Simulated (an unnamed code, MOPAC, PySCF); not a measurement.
Two conformers of C2H5BO (SMILES C=CBO), B3LYP-D3(BJ)/def2-TZVP minima.
Conformer 1 (charge 0, multiplicity 1, Z-matrix in Å and degrees):
```
C
C 1 1.3358
H 2 1.0847 1 122.86
H 2 1.0852 3 116.13 1 180.00
H 1 1.0880 2 118.47 3 0.00
B 1 1.5443 5 119.90 2 -179.99
O 6 1.3610 1 118.96 5 0.03
H 7 0.9619 6 113.78 1 179.99
H 6 1.2001 7 120.06 8 0.00
```
Conformer 2 (charge 0, multiplicity 1):
```xyz
9

C      1.29842     0.21249     0.29141
C      0.41197    -0.27959    -0.57688
B     -1.11665    -0.39437    -0.28842
O     -1.76133     0.42094     0.58490
H      1.00118     0.58791     1.26720
H      2.36322     0.24404     0.08942
H      0.79668    -0.67636    -1.51347
H     -1.79476    -1.22100    -0.81987
H     -1.19872     1.10595     0.96569
```

No zero-point or thermal terms.

Correlated levels freeze the cores. CBS: X⁻³ extrapolation of the correlation energy, Hartree–Fock from the larger set. Rows in 3-21G carry no dispersion term and start afresh at each structure. The state reached by AM1 isn't checked.

The values were computed with the unnamed code with Gaussian orbitals; MOPAC for AM1 (differences of heats of formation); PySCF for 3-21G rows, the dispersion terms.

```tsv
level	electronic energy of conformer 2 less that of conformer 1 (kcal/mol)
AM1	-1.41
HF/3-21G	2.98
HF/cc-pVDZ	3.12
HF/cc-pVTZ	3.06
BLYP-D4/def2-TZVPP	2.42
revPBE-D3(BJ)/def2-TZVPP	2.20
PBE0/def2-TZVPP	2.62
SCS-MP2/cc-pVTZ	?
MP2/CBS(cc-pVTZ, cc-pVQZ) + ΔCCSD(T)/cc-pVTZ	?
```

Q: Fill in the missing entries.

A: 
- SCS-MP2/cc-pVTZ, electronic energy of conformer 2 less that of conformer 1 (kcal/mol): 2.50
- MP2/CBS(cc-pVTZ, cc-pVQZ) + ΔCCSD(T)/cc-pVTZ, electronic energy of conformer 2 less that of conformer 1 (kcal/mol): 2.34
